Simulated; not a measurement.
Reactions of CH7NOSi2 (`C=N[SiH2]O[SiH3]`).

Isolated molecules relaxed with PBE0-D4/def2-TZVP; ΔE leaves out vibrations. CBS: MP2 limit from def2 TZ/QZ plus the TZ coupled-cluster correction, frozen cores. This one scheme is used for every species. Functionals use def2-TZVPP. def2 core potentials past Kr. For Br, Sb outer-core shells are correlated without core-valence functions, which leaves a few kJ/mol of doubt a bond. Scalar relativity is left out up to krypton. One conformer a species, not always the lowest.

```
                                                                         reaction  r2SCAN-D4 (kJ/mol)  HF/CBS(def2) (kJ/mol)  CCSD(T)/CBS(def2) (kJ/mol)
                              `C=N[SiH2]O[SiH3]` + H₂S → `C=N[SiH2]S` + `O[SiH3]`                  58                     81                          61
                                `C=N[SiH2]O[SiH3]` + H₂ → `[SiH3]O[SiH3]` + `C=N`                  39                     17                          34
      `C=N[SiH2]O[SiH3]` + `N[SiH2][SbH2]` → `N[SiH2]O[SiH3]` + `C=N[SiH2][SbH2]`                 -14                     -7                         -13
                             `C=N[SiH2]O[SiH3]` + HBr → `C=N[SiH2]Br` + `O[SiH3]`                  25                     38                          25
                                         `C=N[SiH2]O[SiH3]` → `N[Si]1(O)C[SiH2]1`                  48                    147                          68
                                        `C=N[SiH2]O[SiH3]` → `N=C([SiH3])O[SiH3]`                 160                    203                         174
                          `C=N[SiH2]O[SiH3]` + `CBr` → `[SiH3]O[SiH2]Br` + `C=NC`                 -57                    -50                         -56
                `C=N[SiH2]O[SiH3]` + `CN[SiH3]` → `C=N[SiH2]N[SiH3]` + `CO[SiH3]`                  67                     75                          67
  `C=N[SiH2]O[SiH3]` + `C[SiH2]C[SiH2]O` → `O[SiH2][SiH2]O[SiH3]` + `C=NC[SiH2]C`                 134                    155                         141
`C=N[SiH2]O[SiH3]` + `CN[SiH](N)[SiH3]` → `C=N[SiH2]NC` + `N[SiH]([SiH3])O[SiH3]`                   0                      0                          -1
```

Largest T1 diagnostic: 0.014, for `C=N[SiH2][SbH2]`.

Wall times of runs on species here (2 to 15 atoms): PBE0-D4/def2-TZVPP single point (26 runs), 0.05 to 7 s each on 2 to 4 threads, plus one NVIDIA H100 GPU for 3 of the runs; r2SCAN-D4/def2-TZVPP single point (26 runs), 0.2 to 7.5 s each on 2 to 4 threads, plus one NVIDIA H100 GPU for 3 of the runs; CCSD(T)/def2-TZVPP single point (26 runs), 0.1 s to 6 min each on 2 to 4 threads, plus one NVIDIA H100 GPU for 4 of the runs; PBE0-D4/def2-TZVP vibrational analysis (19 runs), 0.15 s to 4 min each on 2 to 4 threads, plus one NVIDIA H100 GPU for one of the runs. They ran on various AMD EPYC, Arm Neoverse and Intel Xeon processors (where recorded). Some hosts and some GPUs were shared, so the times are rough. The program was a development build.
